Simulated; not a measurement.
Consider the cleavage of the Si–Si bond: `F[Si]1([SiH3])[O][GeH2]1` + `C[N](C)[Y]([OH])[OH]` → `C[N](C)[Y]([OH])[O][SiH3]` + `F[SiH]1[O][GeH2]1`.

Calculated with an electronic-structure code (gas phase, PBE0-D4/def2-TZVP geometries, no zero-point term in ΔE). CBS: MP2 limit from def2 TZ/QZ plus the TZ coupled-cluster correction, frozen cores. Functionals use def2-TZVPP. B3LYP here is the variant with VWN-RPA as its local correlation; programs differ in this. def2 core potentials past Kr. For Ge, Y outer-core shells are correlated without core-valence functions, which leaves a few kJ/mol of doubt a bond. Scalar relativity is left out up to krypton. Each species was taken in one conformer, which may not be the lowest.

`F[Si]1([SiH3])[O][GeH2]1`:

Cartesian coordinates in Å:
```
F -0.175 -1.151 1.980
Si 0.069 -0.465 0.559
Si -0.401 1.817 0.747
O 1.419 -0.937 -0.225
Ge 0.072 -1.724 -1.328
H -0.313 2.409 -0.611
H 0.582 2.467 1.653
H -1.774 1.988 1.286
H 0.291 -3.244 -1.312
H 0.229 -1.160 -2.749
```

`C[N](C)[Y]([OH])[OH]`:

Cartesian coordinates in Å:
```
C -0.359 -1.552 -0.835
N -0.330 -0.186 -0.376
C -1.309 0.612 -1.069
Y 0.998 0.562 1.141
O 2.279 -0.798 1.943
O 0.810 2.538 1.584
H -0.144 -1.634 -1.914
H -1.341 -2.025 -0.674
H 0.386 -2.159 -0.308
H -1.288 1.651 -0.720
H -2.335 0.237 -0.918
H -1.138 0.629 -2.158
H 2.932 -1.313 2.408
H 0.839 3.437 1.896
```

`C[N](C)[Y]([OH])[O][SiH3]`:

Cartesian coordinates in Å:
```
C -0.335 -0.295 1.966
N 0.776 -0.439 1.057
C 1.951 -0.919 1.742
Y 0.625 0.022 -1.026
O 2.305 -0.247 -2.125
O -1.218 0.696 -1.698
Si -2.641 1.224 -2.263
H -1.227 0.071 1.444
H -0.607 -1.250 2.445
H -0.119 0.417 2.779
H 2.271 -0.235 2.545
H 1.784 -1.901 2.212
H 2.791 -1.026 1.049
H 2.998 -0.317 -2.775
H -2.526 1.705 -3.671
H -3.665 0.138 -2.240
H -3.162 2.356 -1.442
```

`F[SiH]1[O][GeH2]1`:

Cartesian coordinates in Å:
```
F 0.965 -1.067 -1.879
Si 0.163 -0.960 -0.513
O 0.923 -0.245 0.732
Ge -0.463 1.021 0.363
H -0.458 -2.283 -0.299
H -1.326 1.182 1.623
H 0.196 2.351 -0.028
```

```
             level  ΔE (kJ/mol)  difference from CCSD(T)/CBS
            PBE-D4        -82.3                         28.1
         r2SCAN-D4       -103.9                          6.5
           PBE0-D4        -93.1                         17.3
          B3LYP-D4       -106.1                          4.3
           ωB97X-V       -107.6                          2.8
           ωB97M-V       -111.2                         -0.8
            B2PLYP       -114.6                         -4.2
               PBE        -84.2                         26.2
            r2SCAN       -104.1                          6.3
              PBE0        -94.9                         15.5
             B3LYP       -109.4                          1.0
     HF/def2-TZVPP       -140.5                        -30.1
    MP2/def2-TZVPP       -119.3                         -8.9
SCS-MP2/def2-TZVPP       -124.6                        -14.2
   CCSD/def2-TZVPP       -117.3                         -6.9
CCSD(T)/def2-TZVPP       -113.3                         -2.9
     HF/def2-QZVPP       -143.4                        -33.0
    MP2/def2-QZVPP       -118.7                         -8.3
SCS-MP2/def2-QZVPP       -123.9                        -13.5
      HF/CBS(def2)       -143.8                        -33.4
     MP2/CBS(def2)       -116.4                         -6.0
    CCSD/CBS(def2)       -114.4                         -4.0
       CCSD(T)/CBS       -110.4                            0
```

Largest T1 diagnostic among the species: 0.015.

In def2-TZVPP, CCSD(T) changes the Hartree–Fock value by +27.2 kJ/mol (the triples alone add +4.0 kJ/mol) and MP2 changes it by +21.2 kJ/mol. From PBE to PBE0 (25 % exact exchange), in def2-TZVPP and without D4, ΔE moves by −10.7 kJ/mol. The D4 term adds +3.3 kJ/mol with B3LYP and +1.7 kJ/mol with PBE0; it sums over pairs of atoms, weighted by their polarisabilities, and B3LYP, whose exchange is more repulsive, gets the larger term.

CCSD(T)/CBS has its own doubt, a few kJ/mol and more with outer-core shells, so smaller differences from it don't rank the levels.

Wall-clock times of runs on species here (7 to 17 atoms): PBE-D4/def2-TZVPP single point (4 runs), 2.3 to 3.1 s each on 2 to 4 threads, plus one NVIDIA H100 GPU for 2 of the runs; B97M-V/def2-TZVPP single point (3 runs), 3.1 to 13 s each on 2 threads, plus one NVIDIA H100 GPU for 2 of the runs; B3LYP-D4/def2-TZVPP single point (4 runs), 2.5 to 6 s each on 2 to 4 threads, plus one NVIDIA H100 GPU for 2 of the runs; wB97M-V/def2-TZVPP single point (4 runs), 3.8 to 15 s each on 2 to 4 threads, plus one NVIDIA H100 GPU for 2 of the runs; PBE0-D4/def2-TZVP relaxation (4 runs), 31 to 53 s each on 2 to 4 threads, plus one NVIDIA H100 GPU for 2 of the runs; PBE0-D4/def2-TZVP vibrational analysis (2 runs), 77 s to 2 min each on 2 threads, plus one NVIDIA H100 GPU for one of the runs. They ran on various AMD EPYC and Arm Neoverse processors. The hosts and some GPUs were shared with other jobs. The program was a development build.
